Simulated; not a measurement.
Isolated molecules relaxed with PBE0-D4/def2-TZVP; ΔE leaves out vibrations. CCSD(T)/CBS adds triple-zeta CCSD(T) − MP2 to the extrapolated MP2 energy (def2 sets, frozen cores). DFT in def2-TZVPP. B3LYP here is the variant with VWN-RPA as its local correlation; programs differ in this. For Se outer-core shells are correlated without core-valence functions, which leaves a few kJ/mol of doubt a bond. Scalar relativity is left out up to krypton. Each species was taken in one conformer, which may not be the lowest. Close contacts that the SMILES don't draw, and that count in the energies: Se···Al 2.72 Å in `[OH][AlH][CH2][SeH]`.

Consider the formal exchange of groups at the Se–Al bond: `Cl[CH2][AlH][SeH]` + `[CH3][AlH][OH]` → `[OH][AlH][CH2][SeH]` + `[AlH2][CH2]Cl`.

| species | B3LYP-D4 energy (Eh) |
| --- | --- |
| `Cl[CH2][AlH][SeH]` | -3144.85987 |
| `[CH3][AlH][OH]` | -358.92101 |
| `[OH][AlH][CH2][SeH]` | -2760.50958 |
| `[AlH2][CH2]Cl` | -743.20573 |

Q: Work out ΔE.

A: ΔE = (-2760.50958) + (-743.20573) − (-3144.85987) − (-358.92101) = 0.06557 Eh = +41.1 kcal/mol. CCSD(T)/CBS gives +41.4 kcal/mol.

Largest T1 diagnostic among the species: 0.011.

In def2-TZVPP, CCSD(T) changes the Hartree–Fock value by −1.8 kcal/mol (the triples alone add −0.4 kcal/mol) and MP2 changes it by −0.8 kcal/mol. From PBE to PBE0 (25 % exact exchange), in def2-TZVPP and without D4, ΔE moves by +0.7 kcal/mol.

Wall times of runs on species here (7 to 9 atoms): PBE0-D4/def2-TZVPP single point (4 runs), 2.4 to 3.4 s each; B3LYP-D4/def2-TZVPP single point (4 runs), 3.4 to 4.4 s each; CCSD(T)/def2-TZVPP single point (4 runs), 24 s to 2.3 min each; PBE0-D4/def2-TZVP vibrational analysis (3 runs), 61 s to 2 min each. They ran on 2 to 4 threads of Arm Neoverse V1 or Arm Neoverse V2 (where recorded). Some hosts were shared with other jobs. The program was a development build.
